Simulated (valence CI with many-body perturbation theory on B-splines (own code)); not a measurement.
**Bk23+: one-electron terms**

Calculated by configuration interaction combined with many-body perturbation theory (CI+MBPT): six valence electrons over a frozen Dirac-Fock core [Xe] 4f14, radial functions for each j: 7 s, 7 p, 8 d, 6 f, 4 g, 1 h, with the one-electron correlation potential Σ1 (screened to all orders), the two-electron term Σ2, the three-electron term Σ3, Breit, model QED; selected single and double excitations, second order for the rest, scaled by the run's own slope (own B-spline code, finite nucleus).

No measured levels were compared; by estimate terms of the open shell hold to 2 to 4 % of their energy, and close levels can change places. Not all symmetries were solved, so the list stops early. Among the levels kept, up to 560 cm⁻¹ of a level comes from second order outside the variational space, and about a tenth of that is noise between levels of different J, which matters for small intervals. Only levels of the ground parity were solved; by the run's estimate the other parity begins above the list, which can be wrong where configurations are misplaced.

These are the spectroscopic orbitals of the CI (the correlating ones are not listed), shaped by the core and the other valence electrons. h is the expectation value of the core's Dirac-Fock operator, without the valence repulsion; Σ1 is computed up to l = 3 at one energy for each symmetry, that of its lowest orbital but kept below the first core excitation, so for empty shells it is not the orbital's own correlation shift; Breit and QED include the response of the core.

```csv
Orbital,h (hartree),Σ1 (cm⁻¹),Breit (cm⁻¹),QED (cm⁻¹),⟨r⟩ (bohr)
6s1/2,-22.564,-13774,2935,2481,1.049
7s1/2,-14.676,-5250,1536,1292,1.623
8s1/2,-10.342,-2707,886,757,2.323
6p1/2,-21.213,-12641,4376,254,1.091
7p1/2,-13.947,-5167,2358,139,1.682
8p1/2,-9.9022,-2740,1371,83.6,2.401
6p3/2,-19.758,-9192,1952,353,1.180
7p3/2,-13.175,-4072,1101,200,1.786
8p3/2,-9.4395,-2236,775,122,2.523
5d3/2,-29.352,-18969,3924,-584,0.7025
6d3/2,-17.65,-7852,1660,-177,1.253
7d3/2,-11.998,-3847,903,-92.4,1.908
5d5/2,-28.744,-17469,2147,-299,0.7206
6d5/2,-17.374,-7732,987,-70.5,1.275
7d5/2,-11.845,-3826,561,-35.4,1.934
5f5/2,-23.175,-30718,407,-433,0.8009
6f5/2,-14.816,-8647,285,-167,1.417
5f7/2,-23.032,-26927,-292,-337,0.8087
6f7/2,-14.742,-8146,-32.7,-126,1.425
5g7/2,-17.93,,-386,-168,0.9358
5g9/2,-17.921,,-567,-152,0.9373
```

Among the shells of the start configuration 5d6, Σ1 is largest in size for 5d3/2, where it is 0.29 % of h.

Lowest root of each symmetry, sizes in configuration state functions:

```tsv
J	Parity	Roots	Reference	Variational	Second order	Change by selected CI (cm⁻¹)	Change by second order (cm⁻¹)
0	even	5	9	28461	1303830	-33562	-53
1	even	4	15	34093	3747096	-28531	-123
2	even	8	25	33379	6319502	-29438	-423
3	even	6	23	32009	7096167	-26969	-415
4	even	7	19	32993	8474264	-27319	-556
```

Run time: the calculation behind this took 37 min (wall time) on one thread of Intel Xeon at 2.3 GHz. The host was shared with other jobs.
